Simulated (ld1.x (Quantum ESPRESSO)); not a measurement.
radium (Ra) ultrasoft: all-electron and pseudo phase curves

ld1.x (Quantum ESPRESSO) 7.5 input, shortened:

```
&input
   title='Ra', zed=88., rel=2, dft='PBESOL', iswitch=3,
   config='[Rn] 6d0 7s1.5 7p0.5', rel_dist='average'
 /
 &inputp
   pseudotype=3, tm=.true., lloc=-1, rcloc=2.15,
   nlcc=.false.
 /
6
6S  1  0   2.00   0.00  2.10  2.65  0.0
7S  2  0   1.50   0.00  2.10  2.65  0.0
6P  2  1   6.00   0.00  2.70  3.25  0.0
7P  3  1   0.50   0.00  2.70  3.25  0.0
6D  3  2   0.00   0.00  2.45  3.18  0.0
6D  3  2   0.00   0.25  2.45  3.18  0.0
 &test
   configts(1)='6s2 6p6 6d0 7s1.5 7p0.5'
 /
```

Open shells are filled in proportion to 2j + 1 (rel_dist='average').

The phase is arctan(r·u′/u) with u = r·R(r), unwrapped; energies in Ry, scanned from -5 to 5 Ry. A pole is an energy at which the radial function vanishes at the test radius. The pseudo phase is shifted by a multiple of π to meet the all-electron one at the reference energy, and phase errors are pseudo minus all-electron; the curves can meet again beyond the range given. Levels narrower than the energy grid can be missing from the lists of poles.

Q: For each channel, where are the poles, and over which energies does the pseudopotential scatter like the atom?

A:

```csv
channel,radius (bohr),reference energy (Ry),"poles, all-electron","poles, pseudo",unbroken range about the reference energy with phases within 0.05 rad,phase error 1 Ry above the reference energy (rad)
s,3.55,-0.27,"-2.57, 1.68","-2.86, -2.64, 2.33",not even at the reference energy,+0.173
p1/2,3.55,-0.12,"-1.48, 2.53","-2.92, -1.53, 0.68",not even at the reference energy,-0.834
p3/2,3.55,-0.09,"-0.96, 3.14","-1.02, -0.23",not even at the reference energy,+1.010
d3/2,3.55,-0.14,"0.63, 4.94","0.57, 4.07",not even at the reference energy,-0.013
d5/2,3.55,-0.12,"-4.94, 0.72","0.67, 4.18",not even at the reference energy,-0.013
```

A Bessel basis up to 400 Ry misses an occupied level by 0.63 Ry, so cutoffs and ghosts were not judged. Its overlap operator is not positive definite in a basis up to 400 Ry (lowest eigenvalue p1/2 -0.20, p3/2 -0.06), so the file is unfit for use: the generalised eigenproblem breaks down once the basis is large enough, and its test numbers describe a broken file. The potential misses its own reference levels by up to 0.9 eV.

Phases in the d5/2 channel:

```csv
E (Ry),all-electron,pseudo
-5.00,1.440,-1.701
-4.74,-1.704,-1.704
-4.48,-1.708,-1.709
-4.22,-1.712,-1.713
-3.96,-1.717,-1.718
-3.70,-1.723,-1.724
-3.44,-1.729,-1.730
-3.18,-1.736,-1.737
-2.92,-1.744,-1.746
-2.66,-1.754,-1.756
-2.40,-1.765,-1.767
-2.14,-1.779,-1.781
-1.88,-1.796,-1.799
-1.62,-1.818,-1.822
-1.36,-1.848,-1.854
-1.10,-1.893,-1.901
-0.84,-1.966,-1.982
-0.58,-2.114,-2.152
-0.32,-2.540,-2.684
-0.06,-3.772,-3.956
0.20,-4.413,-4.466
0.46,-4.613,-4.637
0.72,-4.711,-4.727
0.98,-4.778,-4.790
1.24,-4.834,-4.846
1.50,-4.893,-4.907
1.76,-4.968,-4.989
2.02,-5.085,-5.127
2.28,-5.318,-5.443
2.54,-5.939,-6.354
2.80,-6.942,-7.236
3.06,-7.396,-7.537
3.32,-7.574,-7.668
3.58,-7.667,-7.744
3.84,-7.724,-7.798
4.10,-7.763,-7.841
4.36,-7.793,-7.884
4.62,-7.817,-7.933
4.88,-7.838,-8.003
```

The calculation behind this took 2.5 s (wall time) on one thread (processor not recorded).
